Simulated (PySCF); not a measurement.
NMR parameters of B(NCMe)Me3

B(NCMe)Me3, C5H12BN.

Geometry:
```json
{"atom": "B1", "x (Å)": "-0.006", "y (Å)": "0.005", "z (Å)": "-0.833"}
{"atom": "N2", "x (Å)": "0.003", "y (Å)": "-0.005", "z (Å)": "0.755"}
{"atom": "C3", "x (Å)": "0.006", "y (Å)": "-0.011", "z (Å)": "1.905"}
{"atom": "C4", "x (Å)": "0.009", "y (Å)": "-0.017", "z (Å)": "3.352"}
{"atom": "H5", "x (Å)": "0.503", "y (Å)": "0.889", "z (Å)": "3.730"}
{"atom": "H6", "x (Å)": "0.550", "y (Å)": "-0.900", "z (Å)": "3.722"}
{"atom": "H7", "x (Å)": "-1.023", "y (Å)": "-0.046", "z (Å)": "3.729"}
{"atom": "C8", "x (Å)": "1.561", "y (Å)": "0.012", "z (Å)": "-1.268"}
{"atom": "H9", "x (Å)": "1.617", "y (Å)": "0.023", "z (Å)": "-2.369"}
{"atom": "H10", "x (Å)": "2.110", "y (Å)": "-0.883", "z (Å)": "-0.928"}
{"atom": "H11", "x (Å)": "2.109", "y (Å)": "0.901", "z (Å)": "-0.912"}
{"atom": "C12", "x (Å)": "-0.799", "y (Å)": "1.364", "z (Å)": "-1.244"}
{"atom": "H13", "x (Å)": "-0.837", "y (Å)": "1.427", "z (Å)": "-2.344"}
{"atom": "H14", "x (Å)": "-0.301", "y (Å)": "2.283", "z (Å)": "-0.888"}
{"atom": "H15", "x (Å)": "-1.843", "y (Å)": "1.385", "z (Å)": "-0.886"}
{"atom": "C16", "x (Å)": "-0.787", "y (Å)": "-1.357", "z (Å)": "-1.260"}
{"atom": "H17", "x (Å)": "-1.831", "y (Å)": "-1.392", "z (Å)": "-0.904"}
{"atom": "H18", "x (Å)": "-0.281", "y (Å)": "-2.274", "z (Å)": "-0.912"}
{"atom": "H19", "x (Å)": "-0.822", "y (Å)": "-1.410", "z (Å)": "-2.361"}
```

GIAO calculations in PySCF on the PBE0-D3(BJ)/def2-SVP structure: isolated species, non-relativistic, equivalent atoms averaged; basis pcSseg-1.

Q: Give the isotropic shieldings (ppm) with KT2, PBE0.

A: 
| atoms | environment | KT2 | PBE0 |
| --- | --- | --- | --- |
| N2 | nitrogen bonded to C, B | 24.2 | 11.3 |
| C3 | carbon bonded to C, N | 78.4 | 69.2 |
| C8/C12/C16 | carbon bonded to B, 3 H | 171.1 | 172.4 |
| C4 | carbon bonded to C, 3 H | 180.7 | 182.7 |
| B1 | boron bonded to 3 C, N | 116.4 | 117.3 |
| H5/H6/H7 | hydrogen on a carbon bonded to C | 28.99 | 29.13 |
| H9/H10/H11/H13/H14/H15/H17/H18/H19 | hydrogen on a carbon bonded to B | 31.27 | 31.41 |
| HOMO–LUMO gap (eV) | – | 4.62 | 6.76 |

Q: And the chemical shifts, against references computed in the same way?

A: 
| atoms | nucleus, reference | KT2 | PBE0 |
| --- | --- | --- | --- |
| N2 | $^{15}$N, NH3 | 240.1 | 254.4 |
| C3 | $^{13}$C, TMS | 104.8 | 115.2 |
| C8/C12/C16 | $^{13}$C, TMS | 12.1 | 12.0 |
| C4 | $^{13}$C, TMS | 2.6 | 1.7 |
| B1 | $^{11}$B, BF3·OEt2 | -16.5 | -16.6 |
| H5/H6/H7 | $^{1}$H, TMS | 2.19 | 2.14 |
| H9/H10/H11/H13/H14/H15/H17/H18/H19 | $^{1}$H, TMS | -0.09 | -0.14 |

Q: Which part of the shielding of N2 depends on the functional?

A: Diamagnetic: KT2 335, PBE0 337 ppm; paramagnetic: KT2 -311, PBE0 -325 ppm. The diamagnetic part, set mainly by inner electrons, hardly moves; the paramagnetic part goes with low-lying magnetically allowed excitations and carries the spread.

Q: What couplings does B3LYP/pcJ-1 (spin–dipole term only in couplings to heteroatoms) give?

A: $^{1}J$(C4,H5) = 144.4, $^{1}J$(C8,H9) = 123.3, $^{1}J$(C3,C4) = 75.4, $^{1}J$(B1,C8) = 50.8, $^{1}J$(N2,C3) = -47.7, $^{1}J$(B1,N2) = -3.8, $^{2}J$(H5,H6) = -18.5, $^{2}J$(H9,H10) = -13.7, $^{2}J$(C3,H5) = -10.6, $^{2}J$(B1,H9) = -4.5, $^{2}J$(C8,C12) = 2.1, $^{3}J$(C8,H13) = 4.2, $^{3}J$(N2,H9) = -2.9, $^{3}J$(N2,H5) = -2.5 Hz (averaged over equivalent pairs; isotopes $^{13}$C, $^{1}$H, $^{11}$B, $^{15}$N).

Experimental scales use liquid or dissolved standards, which lie at an offset from isolated NH3 (liquid NH3: subtract about 20 ppm). Unscaled 15N shifts of sp2 nitrogen come out 20 to 40 ppm too high even then.

Wall times with 19 atoms in the input: PBE0/pcSseg-1 NMR shielding, 31 s; KT2/pcSseg-1 NMR shielding, 32 s; B3LYP/pcJ-1 indirect spin-spin coupling, 2 min. They ran on one thread of Arm Neoverse V2. The times give a sense of scale, and aren't a controlled comparison. The hosts were shared with other jobs.
